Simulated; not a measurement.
No III, configuration [Rn] 5f11 6d1 7p2 (not the ground configuration). Calculated with a radial shooting solver on a logarithmic mesh with Libxc functionals: Dirac Kohn-Sham, LDA (Slater exchange, Perdew-Wang correlation), spin-unpolarised, spherical densities, point nucleus; open shells are shared between the two j in proportion to 2j + 1.

Normalised radial functions P(r) = r R(r) (large component), r in bohr:

```
   r/bohr * 5f5/2, o 6d5/2 (the largest magnitude, 1.12, reaches the edge; | marks zero, & curves that meet)
0.0004936                             &
0.0005792                             &
0.0006798                             &
0.0007977                             &
0.0009361                             &
 0.001099                             &
 0.001289                             &
 0.001513                             &
 0.001775                             &
 0.002083                             &
 0.002445                             &
 0.002869                             &
 0.003367                             &
 0.003951                             &
 0.004637                             &
 0.005441                             &
 0.006334                             &
 0.007433                             &
 0.008723                             &
  0.01024                             &
  0.01201                             &
   0.0141                             &
  0.01654                             &
  0.01941                             *o
  0.02278                             *o
  0.02673                             *o
  0.03137                             * o
  0.03682                             |*o
  0.04321                             |* o
   0.0507                             | *o
   0.0595                             | * o
  0.06982                             |  *o
  0.08194                             |   o*
  0.09616                             |   o  *
   0.1128                             | o      *
   0.1324                             o          *
   0.1554                           o |            *
   0.1824                         o   |              *
    0.214                        o    |             *
   0.2511                       o     |           *
   0.2947                         o   |       *
   0.3458                            o|*
   0.4058                      *      |  o
   0.4763              *              |      o
   0.5589        *                    |        o
   0.6559   *                         |       o
   0.7697  *                          |   o
   0.9032   *                        o|
    1.052       *              o      |
    1.234           *     o           |
    1.448             o *             |
    1.699           o        *        |
    1.994           o           *     |
     2.34             o            *  |
    2.746                o          * |
    3.223                   o        *|
    3.782                       o     *
    4.438                         o   *
    5.208                           o *
    6.112                            o*
    7.172                             &
    8.417                             &
    9.877                             &
    11.59                             &
```

5f5/2: eigenvalue -44.277 eV, 1 radial node at r = 0.353 bohr, <r> = 0.946 bohr, 90 % of the charge inside 1.47 bohr. 6d5/2: eigenvalue -22.025 eV, 3 radial nodes at r = 0.137, 0.356, 0.874 bohr, <r> = 2.16 bohr, 90 % of the charge inside 3.21 bohr.

Timing: the calculation behind this needed 0.26 s of wall time on one thread (processor not recorded).
